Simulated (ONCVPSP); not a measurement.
# Pseudopotential generation for Sb: ONCV, PBEsol, scalar-relativistic.

* Element: Sb
* Generator: ONCVPSP 4.0.1
* Type: optimised norm-conserving Vanderbilt (ONCV)
* Functional: PBEsol
* Relativity: scalar-relativistic
* Frozen core: [Kr]
* Valence charge: 15
* Reference configuration: 4d10 5s2 5p2.5 (charge +0.5)
* Partial waves: 5s: rc 1.50 bohr, ncon 4, nbas 8, qcut 4.4 1/bohr, local; 5p: rc 2.40 bohr, ncon 4, nbas 9, qcut 3.2 1/bohr, 1 projector; 4d: rc 1.50 bohr, ncon 5, nbas 10, qcut 8.2 1/bohr, 2 projectors, debl 1.9 Ha; f scattering state at 0.43 Ha: rc 2.50 bohr, ncon 4, nbas 7, qcut 4.4 1/bohr, 3 projectors, debl 0.8 Ha
* Local potential: the s channel
* Core correction: Teter function fitted to the true core (icmod 2), fcfact 0.7

All-electron outer shells of the reference configuration (PBEsol, scalar-relativistic, ld1.x):

```tsv
shell	level (eV)	outermost node (bohr)	outermost maximum (bohr)
4s	-152.69	0.39	0.73
4p	-105.70	0.39	0.76
4d	-37.51	0.38	0.84
5s	-16.65	0.95	1.88
5p	-8.30	1.04	2.29
```

Problem. Does this generation succeed?

Solution. No. ONCVPSP 4.0.1 stopped with "optimize: ERROR ps0norm > uunorm, code will stop": the continuity conditions at rc already need more norm inside rc than the all-electron wave has, so norm conservation cannot be met. It happened in the s channel.

The ONCVPSP run behind this lasted 0.22 s of wall time on one thread (processor not recorded).
